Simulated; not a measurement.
Values are calculated unless marked as measured or tabulated.
Fm23+, 77 electrons, occupied as [Xe] 4f14 5d9 (the NIST ground configuration).

Level of theory: scalar-relativistic Kohn-Sham, PBE, spin-unpolarised, spherical densities, point nucleus (a radial shooting solver on a logarithmic mesh with Libxc functionals).

Energy parts (hartree):
| part | energy |
|---|---|
| total | -34549.8010 |
| kinetic | 42505.2866 |
| electron-nucleus | -87580.7476 |
| Hartree | 11053.9195 |
| exchange-correlation | -528.2594 |

Orbitals (lengths in bohr, moments of r in powers of bohr):
orbital  occ.  eigenvalue (hartree)      <r>
1s          2             -5275.490  0.01196
2s          2             -1035.913  0.05020
2p          6             -834.3351  0.04811
3s          2             -283.5125   0.1299
3p          6             -228.6771   0.1363
3d         10             -187.6465   0.1246
4s          2             -90.27521   0.2783
4p          6             -72.39102   0.3037
4d         10             -56.72351   0.3132
4f         14             -40.95326   0.3016
5s          2             -35.39059   0.5524
5p          6             -29.36153   0.6154
5d          9             -23.57673   0.6776
6s          0             -18.27916   0.9883
6p          0             -15.88090    1.094

The highest occupied level is 5d at -641.56 eV. The density falls to 0.001 e/bohr^3 at r = 1.63 bohr. For comparison, the ionisation energy in NIST's Atomic Spectra Database is 647 eV (theoretical). In exact Kohn-Sham theory the highest level is minus the ionisation energy, but local and semilocal functionals leave it too shallow, through self-interaction and a potential that decays too fast; potentials with the right tail come closer.

Beside tabulated values, note that spin-unpolarised runs miss the spin-polarisation part of the exchange energy of open shells, and scalar-relativistic runs lack spin-orbit coupling.

Timing: the run behind this took 0.16 s of wall time on one thread (processor not recorded).
